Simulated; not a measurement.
All-electron atom: Mc in [Rn] 5f14 6d10 7s2 7p3 (a chosen configuration; the ground configuration is not known). Calculated with a radial shooting solver on a logarithmic mesh with Libxc functionals: scalar-relativistic Kohn-Sham, PBE, spin-polarised, spherical densities, finite nucleus; open shells are filled with parallel spins first (spin-orbit coupling, left out, can overturn this in heavy ions); Fermi nuclear charge, rms radius 6.1 fm (estimated from 0.836 A^(1/3) + 0.57 fm).

Unscreened Slater integrals over Kohn-Sham orbitals (hartree). They are taken over the spin-up orbitals.

| integral | value |
|---|---|
| F0(7p,7p) | 0.27966 |
| F2(7p,7p) | 0.15023 |
| F0(7p,7s) | 0.32854 |
| G1(7p,7s) | 0.15306 |
| F0(7p,6d) | 0.34649 |
| F2(7p,6d) | 0.11228 |
| G1(7p,6d) | 0.048536 |
| G3(7p,6d) | 0.038580 |
| F0(7p,6p) | 0.35670 |
| F2(7p,6p) | 0.078598 |
| G0(7p,6p) | 0.011137 |
| G2(7p,6p) | 0.015550 |
| F0(7s,7s) | 0.43513 |
| F0(7s,6d) | 0.49303 |
| G2(7s,6d) | 0.16530 |
| F0(7s,6p) | 0.52606 |
| G1(7s,6p) | 0.063696 |
| F0(6d,6d) | 0.61088 |
| F2(6d,6d) | 0.32643 |
| F4(6d,6d) | 0.22015 |
| F0(6d,6p) | 0.69315 |
| F2(6d,6p) | 0.34644 |
| G1(6d,6p) | 0.39295 |
| G3(6d,6p) | 0.24891 |
| F0(6p,6p) | 0.83402 |
| F2(6p,6p) | 0.45767 |

Derived for the open shells (J is the average intra-shell exchange parameter used in DFT+U). 7p: J = F2/5 = 0.03005 hartree.

The run behind this took 0.39 s of wall time on one thread of Arm Neoverse V2. The host was shared, so the time is rough.
